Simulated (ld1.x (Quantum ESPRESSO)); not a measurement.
## Transferability test, PAW potential for copper (Cu)

* Element: copper (Cu)
* Generator: ld1.x (Quantum ESPRESSO) 7.5
* Type: PAW
* Functional: PBE
* Relativity: fully relativistic
* Frozen core: [Ne]
* Valence charge: 19
* Reference configuration: 3s2 3p6 3d9 4s0 4p0 (charge +2)
* Partial waves: 3s (bound): rcut 0.95, rcutus 1.00 bohr; 4s (bound, empty): rcut 0.95, rcutus 1.00 bohr; 3p (bound): rcut 1.15, rcutus 1.55 bohr; 4p (bound, empty): rcut 1.15, rcutus 1.55 bohr; 3d (bound): rcut 0.90, rcutus 1.15 bohr; 3d channel at 0.4 Ry: rcut 0.90, rcutus 1.15 bohr
* Local potential: all-electron potential smoothed inside 1.45 bohr (lloc = -2)
* Core correction: Bessel-smoothed model core inside 1.00 bohr
* Augmentation charge: BESSEL, radius 1.05 bohr

Open shells are filled in proportion to 2j + 1 (rel_dist='average').

Energies are relative to the spin-unpolarised reference configuration 3s2 3p6 3d9 4s0 4p0; without spin polarisation the order of configurations can differ from experiment. Not all tests gave a result: test run stopped at test 4 of 7 (negative rho).

```csv
valence configuration,charge,ΔE all-electron (eV),error AE − PS (meV)
3s2 3p6 3d10 4s1 4p0,0,-29.482,+0.4
3s2 3p6 3d10 4s0 4p0,+1,-21.333,-0.2
3s2 3p6 3d8 4s0 4p0,+3,39.020,-4.2
```

The ghost test of this file was not conclusive.

The calculation behind this took 2.3 s on one thread (processor not recorded).
